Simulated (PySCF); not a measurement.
Work out the structure from these simulated measurements.

Formula: C4H4SSi.

| Item | Value |
| --- | --- |
| 13C NMR | chemical shifts (computed TMS as zero) by class: 249.3 (1 C), 93.2 (1 C), 72.5 (1 C), 43.6 (1 C) ppm [GIAO PBE0/pcSseg-1] |
| UV, strongest line | among the 8 lowest singlet transitions: S8 at 6.16 eV (201 nm, f = 0.424) [TDDFT CAM-B3LYP/def2-SVPD] |
| UV, first state | lowest singlet excitation: 2.49 eV (497 nm, f = 0.000) [TDDFT CAM-B3LYP/def2-SVPD] |
| 1H NMR | chemical shifts (computed TMS as zero) by class: 4.54 (3 H), 2.70 (1 H) ppm [GIAO PBE0/pcSseg-1] |
| Rotational structure | rotational constants A, B, C: 3.015, 1.503, 1.015 GHz [GFN2-xTB] |
| Triplet | lowest triplet excitation (Tamm–Dancoff): 2.21 eV [TDA CAM-B3LYP/def2-SVPD] |
| NMR, other nuclei | isotropic shieldings of nuclei other than C and H, by class: 398 (1 Si), 264 (1 S) ppm [GIAO PBE0/pcSseg-1] |

The electronic properties come from PySCF, for the isolated species, density fitting. Levels stand in brackets. Isolated species at its GFN2-xTB geometry, gas phase. Each NMR value is the plain mean over a class of atoms that symmetry, rotation or inversion makes alike.

Q: What is the compound? Reason from the data.

A: Numbering: `[CH:1]#[C:2][C:3]([SiH3:4])=[C:5]=[S:6]`. Its formula, C4H4SSi, gives 4 degrees of unsaturation: 0 rings and 4 π bonds in the structure found. 4 carbons fall into 4 classes; from least to most shielded: central carbon of cumulated double bonds [C5] (249.3 ppm), terminal alkyne carbon [C1] (93.2 ppm), alkyne carbon [C2] (72.5 ppm), outer carbon of cumulated double bonds [C3] (43.6 ppm). Hydrogen classes from least to most shielded: 3 H on an SiH3 silicon, Si4 (4.54 ppm), 1 H on a terminal alkyne carbon, C1 (2.70 ppm). The other shieldings belong to: 398 ppm, SiH3 silicon [Si4]; 264 ppm, sulfur bonded to C [S6]. S1 is mainly HOMO→LUMO (weight 0.96); the largest Löwdin shares of the orbital it empties are 0.34 on the sulfur bonded to C, 0.19 on the outer carbon of cumulated double bonds, 0.16 on the terminal alkyne carbon and 0.15 on the central carbon of cumulated double bonds, of the orbital it fills 0.39 on the sulfur bonded to C, 0.38 on the central carbon of cumulated double bonds, 0.09 on the outer carbon of cumulated double bonds and 0.07 on the SiH3 silicon. The optimised geometry has point group Cs and is an asymmetric top. Structure: `C#CC([SiH3])=C=S`. Computed isomers that give other values at the same levels: `C#CC1=C[SiH2]S1` (13C chemical shifts (computed TMS as zero) by class: 157.1 (1 C), 132.9 (1 C), 94.3 (1 C), 84.6 (1 C) ppm). The assignments are read from this structure; whether some other isomer fits the data as well wasn't checked.

Wall time of the runs with 10 atoms in the input: PBE0/pcSseg-1 NMR shielding (2 runs), 27 to 33 s each; TDDFT CAM-B3LYP/def2-SVPD, 47 s. They ran on one thread of Arm Neoverse N1. This isn't a like-for-like benchmark. The hosts were shared, so the times are rough.
